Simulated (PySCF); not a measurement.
## Working out the ionisation energy of At²⁺

At²⁺ [Xe] 4f14 5d10 6s2 6p3 (4S) → At³⁺ [Xe] 4f14 5d10 6s2 6p2 (3P). Computed with PySCF 2.14 in def2-SVP with the def2 core potential (60 electrons) (4s4p2d, 26 functions), with scalar relativity through the core potential. Frozen: 5s2 5p6 5d10. Energies in hartree (1 hartree = 27.21139 eV):

| part | At²⁺ (lower) | At³⁺ (upper) |
| --- | --- | --- |
| UHF | -260.411489 | -259.375503 |
| CCSD correlation | -0.043114 | -0.035233 |
| (T) | -0.000287 | -0.000188 |

**Question.** What does Hartree-Fock give?

**Answer.** (-259.375503) − (-260.411489) = 1.035986 hartree = 28.191 eV.

**Question.** What do CCSD and CCSD(T) give?

**Answer.** The CCSD correlation energies differ by 0.007881 hartree = 0.214 eV and the triples by 0.000099 hartree = 0.003 eV, so CCSD gives 28.405 eV and CCSD(T) 28.408 eV.

Reference: 26.58 ± 0.05 eV (semi-empirical (NIST evaluation); NIST Atomic Spectra Database, ionization energies), between the lowest levels; spin-orbit coupling is absent from the calculation.

A double-zeta basis recovers only part of the correlation energy.

What remains against the reference includes basis incompleteness, the frozen core and higher excitations.

Two of the runs behind this (PySCF) took 0.08 s of wall time each, on one thread of Arm Neoverse V2. The hosts were shared, so the times are rough. Work shared with other runs, such as the integrals, isn't counted.
